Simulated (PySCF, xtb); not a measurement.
Al(H)3(HNMe2) (C2H10AlN), SMILES CNC.[AlH3] (of its parts, which are bonded in the computed structure), neutral, multiplicity 1.

Harmonic wavenumbers (cm⁻¹) from xtb with GFN2-xTB at its own minimum, in rising order: 100, 113, 162, 191, 237, 350, 415, 442, 453, 757, 768, 773, 941, 961, 1002, 1053, 1164, 1201, 1228, 1352, 1406, 1416, 1460, 1468, 1472, 1480, 1652, 1656, 1658, 2953, 2956, 3012, 3017, 3020, 3021, 3297.

Task: What does PBE0-D3(BJ)/def2-SVP (PySCF) give at its own minimum? (The exact figures need the calculation; the answer reports its results.)

Result: 109, 207, 207, 227, 272, 366, 455, 520, 553, 758, 766, 773, 953, 1016, 1036, 1090, 1180, 1241, 1266, 1421, 1434, 1451, 1467, 1480, 1483, 1485, 1846, 1846, 1864, 3051, 3053, 3153, 3156, 3188, 3188, 3525. Paired by order, the mean absolute difference is 69 cm⁻¹ and the zero-point energies are 69.5 and 73.0 kcal/mol.
